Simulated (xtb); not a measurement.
xtb input:

```bash
xtb mol.xyz --gfn 1 --sp --chrg 0 --uhf 1
```
mol.xyz:
```
4

C     -1.41252861    -0.46030656     0.06426309
Br     0.35005062     0.11407245    -0.01592558
H     -1.88850635    -0.48301087     1.02928333
H     -1.88809358    -0.74768542    -0.85746665
```

**Question.** What final total energy does it print?

**Answer.** -6.98265 Eh (GFN1-xTB).
